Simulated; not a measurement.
H₄NSi, charge -1, singlet, at a GFN2-xTB geometry (a state made from the parent by changing its charge) (a gas-phase anion, which may not be bound at this level). Base run: MP2/aug-cc-pVDZ.

The input:
Input:
```yaml
crystal:
  periodic: [false, false, false]
  atoms:
    - {symbol: N, position_ang: [1.06081552, -0.44674877, -0.27886805]}
    - {symbol: Si, position_ang: [-0.43284525, 0.14606496, 0.08459518]}
    - {symbol: H, position_ang: [1.84419818, 0.03117596, 0.16623169]}
    - {symbol: H, position_ang: [-0.94982978, 0.13633056, 1.52622372]}
    - {symbol: H, position_ang: [-1.44806805, -0.67137940, -0.65186278]}
    - {symbol: H, position_ang: [-0.81217557, 1.58620486, -0.27284878]}
basis:
  gaussian:
    orbitals: aug-cc-pVDZ
total_charge: -1
magnetization: {spin_polarized: false}
correlation: {method: mp2}
```

The base run was repeated with changes; each row names its change, and settings that it needs were set with it.

```
change                         ΔE vs base (kcal/mol)  MP2 correlation (Eh)  basis functions
-----------------------------  ---------------------  --------------------  ---------------
base                                           0.000              -0.31768               86
method = bccd_t                               -24.95              -0.31768               86
accuracy = high                               -0.001              -0.31768               86
method = rpa                                  -36.96                     -               86
method = ccsd_t                               -24.89              -0.31768               86
electrons = outside_noble_gas                  0.000              -0.31768               86
electrons = all                                -8.27              -0.33085               86
method = bccd                                 -16.76              -0.31768               86
reference functional = pbe0                    -5.64                     -               86
method = ccsd                                 -17.28              -0.31768               86
```

A gas-phase anion may not be bound at this level; its values then depend on the basis.
